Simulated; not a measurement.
Species: Mc. Configuration: [Rn] 5f14 6d10 7s2 7p3 (a chosen configuration; the ground configuration is not known). Method: Dirac Kohn-Sham, LDA (Slater exchange, Perdew-Wang correlation), spin-unpolarised, spherical densities, point nucleus; open shells are shared between the two j in proportion to 2j + 1; computed with a radial shooting solver on a logarithmic mesh with Libxc functionals.

Radial electron density D(r) = 4 pi r^2 rho(r):

```
   r/bohr * D(r) (the largest magnitude, 237, reaches the edge; | marks zero)
 0.002216 |                                      *
   0.0026 |                                          *
 0.003076 |                                             *
 0.003609 |                                                *
 0.004236 |                                                 *
 0.005011 |                                                  *
  0.00588 |                                                 *
   0.0069 |                                               *
 0.008097 |                                             *
 0.009579 |                                           *
  0.01124 |                                         *
  0.01319 |                                        *
   0.0156 |                                          *
  0.01831 |                                             *
  0.02149 |                                                 *
  0.02542 |                                                    *
  0.02983 |                                                     *
  0.03501 |                                                   *
  0.04108 |                                                *
   0.0486 |                                            *
  0.05703 |                                             *
  0.06692 |                                                 *
  0.07917 |                                                      *
   0.0929 |                                                      *
    0.109 |                                                *
    0.129 |                                        *
   0.1513 |                                      *
   0.1776 |                                         *
   0.2084 |                                           *
   0.2465 |                                     *
   0.2893 |                           *
   0.3395 |                   *
   0.4016 |                 *
   0.4713 |                  *
   0.5531 |                *
   0.6543 |            *
   0.7678 |         *
    0.901 |      *
    1.057 |     *
    1.251 |   *
    1.468 |  *
    1.723 | *
    2.038 |*
    2.391 |*
    2.806 *
    3.319 *
    3.895 *
    4.571 *
    5.364 *
    6.346 *
    7.447 *
    8.739 *
    10.34 *
    12.13 *
```

D(r) has 5 maxima, at r = 0.00497, 0.0291, 0.0851, 0.202, 0.464 bohr, and minima at 0.0128, 0.0514, 0.147, 0.395 bohr, inside which lie 2.30, 10.46, 30.19, 63.81 electrons.

Run time: the calculation behind this needed 0.24 s (wall time) on one thread of Arm Neoverse V2. The host was shared, so the time is rough.
